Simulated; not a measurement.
Species: Pr+. Configuration: [Xe] 4f3 6s1. Method: scalar-relativistic Kohn-Sham, PBE, spin-polarised, spherical densities, finite nucleus; open shells are filled with parallel spins first (spin-orbit coupling, left out, can overturn this in heavy ions); Fermi nuclear charge, rms radius 4.8919 fm; computed with a radial shooting solver on a logarithmic mesh with Libxc functionals.

Unscreened Slater integrals over Kohn-Sham orbitals (eV). They are taken over the spin-up orbitals. Empty in this configuration: 5d.

| integral | value |
|---|---|
| F0(4f,4f) | 22.392 |
| F2(4f,4f) | 10.113 |
| F4(4f,4f) | 6.2475 |
| F6(4f,4f) | 4.4680 |
| F0(4f,6s) | 7.7911 |
| G3(4f,6s) | 0.41494 |
| F0(4f,5p) | 16.055 |
| F2(4f,5p) | 6.0790 |
| G2(4f,5p) | 3.7811 |
| G4(4f,5p) | 2.7898 |
| F0(4f,5s) | 17.943 |
| G3(4f,5s) | 4.0865 |
| F0(4f,5d) | 10.936 |
| F2(4f,5d) | 2.9643 |
| F4(4f,5d) | 1.5270 |
| G1(4f,5d) | 1.9223 |
| G3(4f,5d) | 1.3700 |
| G5(4f,5d) | 1.0014 |
| F0(6s,6s) | 6.0724 |
| F0(6s,5p) | 7.5038 |
| G1(6s,5p) | 0.60307 |
| F0(6s,5s) | 7.6277 |
| G0(6s,5s) | 0.32689 |
| F0(6s,5d) | 6.8527 |
| G2(6s,5d) | 2.2711 |
| F0(5p,5p) | 13.946 |
| F2(5p,5p) | 7.5003 |
| F0(5p,5s) | 14.953 |
| G1(5p,5s) | 9.9712 |
| F0(5p,5d) | 10.293 |
| F2(5p,5d) | 4.6451 |
| G1(5p,5d) | 5.2133 |
| G3(5p,5d) | 3.1903 |
| F0(5s,5s) | 16.276 |
| F0(5s,5d) | 10.641 |
| G2(5s,5d) | 3.1199 |
| F0(5d,5d) | 8.5614 |
| F2(5d,5d) | 4.3379 |
| F4(5d,5d) | 2.8189 |

Derived for the open shells (J is the average intra-shell exchange parameter used in DFT+U). 4f: F4/F2 = 0.618, F6/F2 = 0.442, J = (286 F2 + 195 F4 + 250 F6)/6435 = 0.8124 eV.

The run behind this took 0.29 s of wall time on one thread (processor not recorded).
